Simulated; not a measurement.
Hs IV, 105 electrons, occupied as [Rn] 5f14 6d4 7s1 (the NIST ground configuration).

Calculated with a radial shooting solver on a logarithmic mesh with Libxc functionals: Dirac Kohn-Sham, LDA (Slater exchange, Perdew-Wang correlation), spin-unpolarised, spherical densities, point nucleus; open shells fill j = l - 1/2 first.

Energy parts (hartree):
total: -42941.9198
kinetic: 59948.9748
electron-nucleus: -117630.2324
Hartree: 15371.8135
exchange-correlation: -632.4758

Orbitals (lengths in bohr, moments of r in powers of bohr; <r^-3> diverges for s and p1/2; r(90%) holds 90 % of the orbital's charge):
\begin{tabular}{lrrrrrrr}
orbital & occ. & eigenvalue (hartree) & r(90%) & <r^2> & <r^-3> & <r> & small-component weight \\ \hline
1s1/2 & 2 & -6409.101 & 0.0198 & 0.0001583 & - & 0.01045 & 1.90e-01 \\
2s1/2 & 2 & -1280.292 & 0.0692 & 0.002269 & - & 0.04299 & 4.63e-02 \\
2p1/2 & 2 & -1239.190 & 0.0589 & 0.001495 & - & 0.03383 & 4.64e-02 \\
2p3/2 & 4 & -913.6888 & 0.0759 & 0.002648 & 64300 & 0.04656 & 3.59e-02 \\
3s1/2 & 2 & -339.8783 & 0.169 & 0.01494 & - & 0.1135 & 1.62e-02 \\
3p1/2 & 2 & -321.5553 & 0.161 & 0.01318 & - & 0.1056 & 1.61e-02 \\
3p3/2 & 4 & -243.4764 & 0.193 & 0.01918 & 17160 & 0.1283 & 1.30e-02 \\
3d3/2 & 4 & -217.0583 & 0.171 & 0.01409 & 3102 & 0.1095 & 1.29e-02 \\
3d5/2 & 6 & -203.1671 & 0.179 & 0.01562 & 2131 & 0.1158 & 1.22e-02 \\
4s1/2 & 2 & -95.59978 & 0.350 & 0.06748 & - & 0.2440 & 6.23e-03 \\
4p1/2 & 2 & -87.05634 & 0.349 & 0.06605 & - & 0.2404 & 6.12e-03 \\
4p3/2 & 4 & -65.13549 & 0.407 & 0.09070 & 4934 & 0.2825 & 4.90e-03 \\
4d3/2 & 4 & -52.44647 & 0.405 & 0.08669 & 867.0 & 0.2743 & 4.68e-03 \\
4d5/2 & 6 & -48.78953 & 0.421 & 0.09382 & 575.0 & 0.2857 & 4.43e-03 \\
4f5/2 & 6 & -32.08201 & 0.405 & 0.08157 & 154.4 & 0.2656 & 4.08e-03 \\
4f7/2 & 8 & -31.02295 & 0.413 & 0.08473 & 140.8 & 0.2709 & 3.97e-03 \\
5s1/2 & 2 & -24.56884 & 0.685 & 0.2650 & - & 0.4865 & 2.31e-03 \\
5p1/2 & 2 & -20.89642 & 0.706 & 0.2783 & - & 0.4973 & 2.19e-03 \\
5p3/2 & 4 & -14.78625 & 0.826 & 0.3811 & 1365 & 0.5825 & 1.70e-03 \\
5d3/2 & 4 & -9.61782 & 0.900 & 0.4397 & 213.0 & 0.6225 & 1.46e-03 \\
5d5/2 & 6 & -8.74135 & 0.939 & 0.4781 & 138.0 & 0.6493 & 1.36e-03 \\
6s1/2 & 2 & -4.99169 & 1.44 & 1.167 & - & 1.023 & 6.31e-04 \\
6p1/2 & 2 & -3.76673 & 1.58 & 1.374 & - & 1.108 & 5.36e-04 \\
5f5/2 & 6 & -2.78105 & 1.21 & 0.7378 & 25.14 & 0.7926 & 9.14e-04 \\
6p3/2 & 4 & -2.62218 & 1.93 & 2.034 & 239.0 & 1.348 & 3.64e-04 \\
5f7/2 & 8 & -2.61546 & 1.24 & 0.7773 & 22.39 & 0.8131 & 8.74e-04 \\
6d3/2 & 4 & -1.29453 & 2.61 & 3.545 & 22.77 & 1.765 & 2.04e-04 \\
7s1/2 & 1 & -1.23233 & 3.36 & 6.280 & - & 2.379 & 1.21e-04 \\
6d5/2 & 0 & -1.20366 & 2.76 & 3.950 & 14.09 & 1.864 & 1.82e-04 \\
\end{tabular}

The highest occupied level is 7s1/2 at -33.533 eV. Summed over all electrons, <r^2> = 54.57 bohr^2, which gives a Langevin (diamagnetic) susceptibility term of -43.2 x 10^-6 cm^3/mol. The density falls to 0.001 e/bohr^3 at r = 3.74 bohr. For comparison, the ionisation energy in NIST's Atomic Spectra Database is 37.7 eV (semi-empirical). In exact Kohn-Sham theory the highest level is minus the ionisation energy, but local and semilocal functionals leave it too shallow, through self-interaction and a potential that decays too fast; potentials with the right tail come closer.

Beside tabulated values, note that spin-unpolarised runs miss the spin-polarisation part of the exchange energy of open shells.

The calculation behind this took 0.3 s (wall time) on one thread (processor not recorded).
